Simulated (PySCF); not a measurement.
Compound: CH5GeNOSi.
Geometry (PBE0-D3(BJ)/def2-SVP, Å), atoms numbered from 1 in this order:
```
atom  x, y, z in Å
N1     1.582    2.318   -0.394
C2     1.423    1.171   -0.456
Ge3    1.105   -0.734   -0.539
O4    -0.608   -0.975   -0.219
Si5   -1.860   -0.094    0.447
H6     1.413   -1.212   -1.957
H7     1.940   -1.394    0.560
H8    -2.138    1.121   -0.374
H9    -1.519    0.326    1.840
H10   -3.056   -0.981    0.467
```

Theory: PBE0-D3(BJ)/def2-SVP geometry optimisation, gas phase (PySCF 2.14.0).

Masses are those of the commonest isotopes; rigid-rotor values at the optimised geometry. The values belong to one conformer with, in the numbering `[N:1]#[C:2][GeH2:3][O:4][SiH3:5]`, C2–Ge3–O4–Si5 -18°.

(1) Give the principal moments of inertia and the rotational constants in MHz.

(2) Classify the top.

(3) Is it planar, by Δ = Ic − Ia − Ib?

(4) Give the other two planar moments, Paa and Pbb, and the rms extents of the mass along the axes.

(5) List the rotational levels J(Ka,Kc) to J = 4 (K).

(6) Which lines would a microwave search look for?

Answers

(1) Ia = 149.34, Ib = 287.36, Ic = 423.25 u·Å²; 505379 MHz·u·Å²/I gives A = 3384, B = 1759, C = 1194 MHz.

(2) An asymmetric top. Ray's parameter κ = (2B − A − C)/(A − C) = -0.484; −1 is the prolate and +1 the oblate limit.

(3) Not planar: Δ = Ic − Ia − Ib = -13.44 u·Å². For a rigid frame Δ = −2 Σ m c², so Σ m c² = 6.72 u·Å² lies off the ab plane: 6.31 from hydrogen and 0.41 from heavier atoms. The atom farthest from that plane is 1.41 Å away.

(4) Paa = Σ m a² = (Ib + Ic − Ia)/2 = 280.63 and Pbb = Σ m b² = (Ia + Ic − Ib)/2 = 142.61 u·Å². With the mass M = 148.94 u, the rms extents √(P/M) along a, b and c are 1.37, 0.98, 0.21 Å.

(5) Above 0(0,0), as E/k:
J = 1: 1(0,1) 0.142, 1(1,1) 0.220, 1(1,0) 0.247
J = 2: 2(0,2) 0.419, 2(1,2) 0.476, 2(1,1) 0.557, 2(2,1) 0.791, 2(2,0) 0.797
J = 3: 3(0,3) 0.822, 3(1,3) 0.857, 3(1,2) 1.019, 3(2,2) 1.217, 3(2,1) 1.244, 3(3,1) 1.678, 3(3,0) 1.679
J = 4: 4(0,4) 1.342, 4(1,4) 1.360, 4(1,3) 1.625, 4(2,3) 1.779, 4(2,2) 1.854, 4(3,2) 2.254, 4(3,1) 2.260, 4(4,1) 2.887, 4(4,0) 2.887
Those of J = 1 are B + C, A + C and A + B.

(6) The dipole components are |μa| = 0.46 D, |μb| = 2.78 D, |μc| = 0.23 D. Intensities carry the squares of the components, which stand as 0.03 : 1.00 : 0.01 (a : b : c). Some lines, for components of 0.1 D or more:

```
type  branch         J(Ka,Kc)    MHz  lower level (cm⁻¹)
   c       Q  2(1,2) ← 2(0,2)   1184               0.291
   b       Q  2(1,1) ← 2(0,2)   2878               0.291
   a       Q  3(1,2) ← 3(1,3)   3371               0.596
   b       Q  3(1,2) ← 3(0,3)   4097               0.572
   c       Q  2(2,1) ← 2(1,1)   4876               0.387
   a       R  2(1,2) ← 1(1,1)   5341               0.153
   b       R  3(0,3) ← 2(1,2)   7215               0.331
   a       R  3(1,3) ← 2(1,2)   7941               0.331
   a       R  3(0,3) ← 2(0,2)   8399               0.291
   b       R  4(1,3) ← 3(2,2)   8520               0.846
   b       Q  3(3,0) ← 3(2,1)   9044               0.865
   a       R  4(0,4) ← 3(0,3)  10822               0.572
   b       R  2(2,1) ← 1(1,0)  11347               0.172
   b       R  2(2,0) ← 1(1,1)  12035               0.153
   c       R  3(1,2) ← 2(0,2)  12496               0.291
   b       Q  4(4,0) ← 4(3,1)  13062               1.571
   b       Q  4(4,1) ← 4(3,2)  13178               1.567
   b       R  3(2,2) ← 2(1,1)  13735               0.387
   c       R  3(2,1) ← 2(1,1)  14317               0.387
   c       R  4(2,2) ← 3(1,2)  17400               0.708
   b       R  3(3,1) ← 2(2,0)  18344               0.554
   c       R  3(3,1) ← 2(2,1)  18467               0.550
   b       R  3(3,0) ← 2(2,1)  18485               0.550
   c       R  4(4,0) ← 3(3,0)  25177               1.167
```

PBE0-D3(BJ)/def2-SVP frequencies: not computed here. No vibrational averaging or centrifugal distortion is included, and the geometry carries the error of its method. A rigid rotor knows nothing of internal rotation, which can split or shift real lines. Quadrupole hyperfine structure (14N) is left out.

The run took 64 s on x86-64 server, one thread (shared host). These figures are those of the optimisation.
